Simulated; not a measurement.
Consider the substitution at a C–S bond: `C[S][Ga]([CH3])[F]` + `CO[SiH](O)Br` → `CO[SiH](Br)OC` + `[CH3][Ga]([F])[SH]`.

Calculated with an electronic-structure code (gas phase, PBE0-D4/def2-TZVP geometries, no zero-point term in ΔE). CBS: MP2 limit from def2 TZ/QZ plus the TZ coupled-cluster correction, frozen cores. DFT in def2-TZVPP. For Br, Ga outer-core shells are correlated without core-valence functions, which leaves a few kJ/mol of doubt a bond. Scalar relativity is left out up to krypton. One conformer a species, not always the lowest.

`C[S][Ga]([CH3])[F]`:

Z-matrix (Å, degrees):
```
C
S 1 1.822
H 1 1.090 2 106.4
H 1 1.089 2 111.6 3 118.2
H 1 1.089 2 111.7 3 -118.3
Ga 2 2.185 1 100.7 3 178.3
F 6 1.760 2 112.2 1 179.8
C 6 1.950 2 129.2 1 -0.3
H 8 1.090 6 109.8 2 179.4
H 8 1.092 6 110.3 2 -60.2
H 8 1.091 6 110.3 2 59.1
```

`CO[SiH](O)Br`:

Cartesian coordinates in Å:
```
C 1.641 0.050 -0.169
O 0.423 -0.571 0.182
Si -1.070 -0.054 -0.184
O -2.162 -0.975 0.583
Br -1.236 2.080 0.440
H 1.775 0.072 -1.255
H 1.685 1.073 0.215
H 2.452 -0.531 0.271
H -1.375 -0.125 -1.623
H -2.132 -1.019 1.540
```

`CO[SiH](Br)OC`:

Cartesian coordinates in Å:
```
C -0.241 -0.090 -2.636
O -0.045 0.513 -1.376
Si -0.190 -0.227 0.054
Br 1.156 -2.003 0.149
O 0.245 0.869 1.159
C 0.351 0.637 2.547
H -1.248 -0.511 -2.727
H 0.492 -0.884 -2.809
H -0.115 0.680 -3.397
H -1.554 -0.752 0.283
H 1.127 -0.102 2.762
H 0.619 1.581 3.022
H -0.598 0.289 2.969
```

`[CH3][Ga]([F])[SH]`:

```xyz
8

C     0.466   -0.037    1.129
Ga    0.087    0.406   -0.728
F     1.033    1.678   -1.490
S    -1.376   -0.420   -2.134
H     1.511   -0.340    1.221
H    -0.174   -0.842    1.488
H     0.314    0.848    1.749
H    -1.861   -1.294   -1.235
```

Question: Is it downhill or uphill in electronic energy at CCSD(T)/CBS, and by how much? (An estimate is asked.)

Answer: Computed: Uphill: ΔE = +0.41 eV.

Question: What do these levels give: PBE-D4, ωB97M-V, B2PLYP, PBE, HF/def2-TZVPP, MP2/def2-TZVPP, SCS-MP2/def2-TZVPP, CCSD/def2-TZVPP, CCSD(T)/def2-TZVPP, MP2/def2-QZVPP, MP2/CBS(def2), CCSD/CBS(def2)? (An estimate is asked.)

Answer: the program gave: PBE-D4 0.41, ωB97M-V 0.37, B2PLYP 0.36, PBE 0.40, HF/def2-TZVPP 0.25, MP2/def2-TZVPP 0.43, SCS-MP2/def2-TZVPP 0.37, CCSD/def2-TZVPP 0.34, CCSD(T)/def2-TZVPP 0.36, MP2/def2-QZVPP 0.45, MP2/CBS(def2) 0.47, CCSD/CBS(def2) 0.39 eV.

Largest T1 diagnostic among the species: 0.013.

In def2-TZVPP, CCSD(T) changes the Hartree–Fock value by +0.11 eV (the triples alone add +0.02 eV) and MP2 changes it by +0.18 eV.

Wall times of runs on species here (8 to 13 atoms): PBE-D4/def2-TZVPP single point (4 runs), 1.1 to 4.7 s each on 2 to 4 threads, plus one NVIDIA H100 GPU for one of the runs; B97M-V/def2-TZVPP single point (2 runs), 3.1 to 8 s each on 4 threads; CCSD(T)/def2-TZVPP single point (4 runs), 9 to 82 s each on 2 to 4 threads, plus one NVIDIA H100 GPU for 2 of the runs; PBE0-D4/def2-TZVP vibrational analysis (2 runs), 76 to 93 s each on 4 threads. They ran on various AMD EPYC and Arm Neoverse processors (where recorded). Some hosts and some GPUs were shared, and the program was a development build.
